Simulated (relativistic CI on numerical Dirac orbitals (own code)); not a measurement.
Line list: Forbidden lines, Hs8+

Calculated at this level of theory: Dirac-Coulomb-Breit CI, KLI orbitals optimised for each configuration, model QED (radiative potential, 1s self-energy scaled to tabulated hydrogen-like ionisation energies), unscaled Slater integrals (own radial code, finite nucleus).

CI space (outside the closed core [Xe] 4f14 5d10): 5f14.6s2.6p6, 5f14.6s2.6p5.6d, 5f13.6s2.6p6.6d, 5f14.6s2.6p5.6f, 5f13.6s2.6p6.7s, 5f14.6s2.6p5.7s, 5f13.6s2.6p6.5g, 5f14.6s.6p6.6d, 5f14.6s2.6p5.6g, 5f13.6s2.6p6.7p, 5f14.6s2.6p5.7p, 5f13.6s2.6p6.6f, 5f14.6s.6p6.6f, 5f13.6s2.6p6.7d, 5f13.6s2.6p6.8s, 5f14.6s2.6p5.7d, 5f14.6s2.6p5.8s, 5f14.6p6.6d2, 5f14.6p5.6d3, 5f13.6p6.6d3, 5f14.6p5.6d2.6f, 5f13.6p6.6d2.7s, 5f14.6p5.6d2.7s, 5f13.6p6.5g.6d2. Double excitations out of closed p, d and f shells are left out; levels of such configurations are missing from the list, as are those of other unlisted configurations, and high levels can miss mixing partners. These lack a partner that the ground configuration has and come out too high: 5f14.6s2.6p5.6g, 5f13.6s2.6p6.7p, 5f14.6s2.6p5.7p, 5f13.6s2.6p6.6f, 5f13.6s2.6p6.7d.

| λ vac (Å) | Lower | Upper | Type | A (s⁻¹) | gf | Branching (%) |
| --- | --- | --- | --- | --- | --- | --- |
| 826.76 | 5f14.6s2.6p5.6d 3P°_0 [2] | 5f14.6s2.6p5.7s 3P°_2 [24] | E2 | 7.64e+02 | 3.91e-07 | 11.2 |
| 898.33 | 5f14.6s2.6p5.6d 3P°_1 [3] | 5f14.6s2.6p5.7s 3P°_2 [24] | E2 | 1.57e+03 | 9.49e-07 | 23.0 |
| 908.85 | 5f14.6s2.6p5.6d 3F°_3 [4] | 5f13.6s2.6p6.6d 3D°_2 [28] | M1 | 8.42e+01 | 5.22e-08 | 6.4 |
| 988.07 | 5f14.6s2.6p5.6d 3F°_3 [4] | 5f14.6s2.6p5.7s 3P°_2 [24] | E2 | 1.27e+03 | 9.28e-07 | 18.6 |
| 1009.4 | 5f14.6s2.6p5.6d 3F°_4 [6] | 5f13.6s2.6p6.6d 3F°_3 [29] | M1 | 1.62e+02 | 1.74e-07 | n/a |
| 1014.6 | 5f14.6s2.6p5.6d 3D°_2 [5] | 5f14.6s2.6p5.7s 3P°_2 [24] | E2 | 1.36e+03 | 1.05e-06 | 19.9 |
| 1056.1 | 5f14.6s2.6p5.6d 3F°_4 [6] | 5f13.6s2.6p6.6d 3D°_2 [28] | E2 | 1.17e+02 | 9.76e-08 | 8.9 |
| 1164.6 | 5f14.6s2.6p5.6d 3F°_4 [6] | 5f14.6s2.6p5.7s 3P°_2 [24] | E2 | 1.47e+03 | 1.49e-06 | 21.6 |
| 1189.2 | 5f14.6s2.6p5.6d 3F°_3 [4] | 5f13.6s2.6p6.6d 3F°_2 [21] | M1 | 1.76e+02 | 1.87e-07 | 22.1 |
| 1522.4 | 5f14.6s2.6p5.6d 3D°_3 [8] | 5f14.6s2.6p5.7s 3P°_2 [24] | E2 | 1.92e+02 | 3.34e-07 | 2.8 |
| 2605.4 | 5f13.6s2.6p6.6d 3H°_6 [14] | 5f13.6s2.6p6.6d 3H°_5 [27] | M1 | 7.05e+02 | 7.89e-06 | 69.7 |
| 2620.3 | 5f13.6s2.6p6.6d 1D°_2 [16] | 5f13.6s2.6p6.6d 3D°_2 [28] | M1 | 2.49e+02 | 1.28e-06 | 18.9 |
| 2681.3 | 5f13.6s2.6p6.6d 3G°_4 [13] | 5f13.6s2.6p6.6d 3G°_3 [22] | M1 | 5.75e+02 | 4.34e-06 | n/a |
| 2709.6 | 5f13.6s2.6p6.6d 3H°_4 [17] | 5f13.6s2.6p6.6d 3F°_3 [29] | M1 | 3.32e+02 | 2.56e-06 | n/a |
| 2742.4 | 5f13.6s2.6p6.6d 3H°_5 [10] | 5f13.6s2.6p6.6d 1G°_4 [20] | M1 | 2.50e+02 | 2.54e-06 | 84.0 |
| 2805.9 | 5f13.6s2.6p6.6d 3D°_3 [18] | 5f13.6s2.6p6.6d 3F°_3 [29] | M1 | 2.07e+02 | 1.71e-06 | n/a |
| 2810.3 | 5f13.6s2.6p6.6d 3H°_5 [10] | 5f13.6s2.6p6.6d 3G°_5 [19] | M1 | 8.09e+01 | 1.05e-06 | 33.9 |
| 2815.3 | 5f14.6s2.6p5.6d 3F°_3 [4] | 5f14.6s2.6p5.6d 3D°_3 [8] | M1 | 1.18e+02 | 9.80e-07 | n/a |
| 3041.9 | 5f14.6s2.6p5.6d 3D°_2 [5] | 5f14.6s2.6p5.6d 3D°_3 [8] | M1 | 2.64e+02 | 2.56e-06 | n/a |
| 3072.2 | 5f13.6s2.6p6.6d 3P°_2 [9] | 5f13.6s2.6p6.6d 1D°_2 [16] | M1 | 1.35e+02 | 9.53e-07 | 47.2 |
| 3074.3 | 5f13.6s2.6p6.6d 3H°_5 [10] | 5f13.6s2.6p6.6d 3H°_4 [17] | M1 | 3.18e+02 | 4.06e-06 | 62.9 |
| 3105.3 | 5f13.6s2.6p6.6d 3D°_3 [11] | 5f13.6s2.6p6.6d 3F°_2 [21] | M1 | 4.10e+02 | 2.96e-06 | 51.3 |
| 3173.5 | 5f14.6s2.6p5.6d 3P°_1 [3] | 5f14.6s2.6p5.6d 1D°_2 [7] | M1 | 1.19e+02 | 8.95e-07 | 68.1 |
| 3198.9 | 5f13.6s2.6p6.6d 3D°_3 [18] | 5f13.6s2.6p6.6d 3D°_2 [28] | M1 | 3.73e+02 | 2.86e-06 | 28.4 |
| 3371.9 | 5f13.6s2.6p6.6d 3H°_4 [17] | 5f13.6s2.6p6.6d 3H°_5 [27] | M1 | 1.46e+02 | 2.73e-06 | 14.4 |
| 3720.4 | 5f13.6s2.6p6.6d 3D°_3 [11] | 5f13.6s2.6p6.6d 3D°_3 [18] | M1 | 1.35e+02 | 1.97e-06 | n/a |
| 3832.1 | 5f13.6s2.6p6.6d 3G°_4 [13] | 5f13.6s2.6p6.6d 3G°_5 [19] | M1 | 1.41e+02 | 3.43e-06 | 59.2 |
| 3888.0 | 5f13.6s2.6p6.6d 1G°_4 [20] | 5f13.6s2.6p6.6d 3H°_5 [27] | M1 | 9.29e+01 | 2.32e-06 | 9.2 |
| 4201.3 | 5f13.6s2.6p6.6d 3H°_5 [10] | 5f13.6s2.6p6.6d 3H°_6 [14] | M1 | 1.59e+02 | 5.47e-06 | 97.5 |
| 4340.3 | 5f13.6s2.6p6.6d 3G°_4 [13] | 5f13.6s2.6p6.6d 3H°_4 [17] | M1 | 1.06e+02 | 2.68e-06 | 20.9 |

Terms are leading LS components. Brackets give the number of a level in order of energy, since labels repeat. The list gives strong lines, with weight on those to low levels, among the lowest 189 of 2340 levels, so that lines to higher ones, which can be the strongest, are missing. Levels whose partners in the same complex of configurations lie outside the list can be far off, and so can their lines. Rates are taken at the computed energies, electric ones in the length gauge.

At this charge configurations can still be misplaced by up to about 7 % of their energy. Levels and lines within the n = 5 or 6 shells can be off by up to 10 % or somewhat more, and those that change n by about 2 %, since core polarisation is missing. Levels that differ in their count of f electrons can be misplaced by several ten thousand cm⁻¹, since the correlation energy of f electrons is missing or only estimated; rates across such gaps can be off by orders of magnitude.

Problem. From the table, what is the radiative lifetime of 5f14.6s2.6p5.7s 3P°_2?

Solution. The listed rates from this level add up to about 6.62e+03 s⁻¹, 97 % of its decay; with all channels τ = 1.47e-04 s.

LS names give the leading component of a level, which can be under half, so a name can repeat, a term be missing and a line seem to break the LS rules.

Cost: the run behind this took 3.8 s of wall time on one thread of Intel Xeon 6975P-C (Granite Rapids). The host was shared with other jobs, which can slow a run.
